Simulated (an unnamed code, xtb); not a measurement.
PBE against B3LYP (VWN5) for [Zn(Et)]+ (SMILES C[CH2][Zn+]), multiplicity 1. Each level is taken at its own relaxed geometries (xtb for GFN2-xTB; the unnamed code for the rest; where no basis is named, def2-TZVP; DFT functionals carry a dispersion term only where D3 is named).

The structure compared is the lowest at B3LYP (VWN5) among those that both levels reach and that pass the checks made (modes over 15 cm⁻¹, clear bonding, no singlet with degenerate open orbitals and, where defined, T1 under 0.022 for singlets or 0.03 for open shells and <S²> within 0.1 of the pure value). Its geometry at PBE:

```xyz
8

Zn     1.1815     1.5570     1.2304
C      0.6287    -0.1492     0.2195
C     -0.7435    -0.0631    -0.3662
H      0.7649    -0.8630     1.0435
H      1.4639    -0.1787    -0.4937
H     -0.8515     0.7065    -1.1399
H     -1.5423     0.0303     0.3793
H     -0.9017    -1.0398    -0.8729
```
Charge +1, spin multiplicity 1.

| quantity | GFN2-xTB | PBE | B3LYP (VWN5) |
|---|---|---|---|
| mean C–C bond (Å) | 1.471 | 1.494 | … |
| mean C–H bond (Å) | 1.093 | 1.100 | … |
| mean C–Zn bond (Å) | 2.106 | 2.059 | … |
| highest mode (cm⁻¹) | 3020 | 3098 | … |
| harmonic zero-point energy (kcal/mol) | 38.42 | 39.03 | … |

Problem. Estimate the withheld B3LYP (VWN5) values from the levels shown.

Solution. 
- mean C–C bond (Å), B3LYP (VWN5): 1.496
- mean C–H bond (Å), B3LYP (VWN5): 1.091
- mean C–Zn bond (Å), B3LYP (VWN5): 2.087
- highest mode (cm⁻¹), B3LYP (VWN5): 3167
- harmonic zero-point energy (kcal/mol), B3LYP (VWN5): 40.06

PBE − B3LYP (VWN5): mean C–C bond (Å) -0.002; mean C–H bond (Å) +0.009; mean C–Zn bond (Å) -0.028; highest mode (cm⁻¹) -70; harmonic zero-point energy (kcal/mol) -1.03.

The ab initio and DFT runs are restricted. Only some starts were tried; other isomers or loose complexes may lie lower. Modes are matched by rank, not by symmetry. 

B3LYP (VWN5) is itself an approximate functional, so these are differences between two approximations. Differences are taken before rounding.
Like structures have the same bonds, angles within 12° and torsions within 30°; open shells and d-metal species must also agree within 0.045 Å and 12 % in the top mode, and such a diatomic may not be both longer by over 0.015 Å and stiffer by over 3 % at one level, to screen out the grossest mismatches of electronic state.
Bonds are judged by distance (1.2 times the sum of covalent radii, 1.32 for bridging hydrogen, 1.5 where pieces are held stiffly; atoms across a flat four-ring of two O, N, S or halogen bridges, and doubly bridged s-block atoms, are not joined).
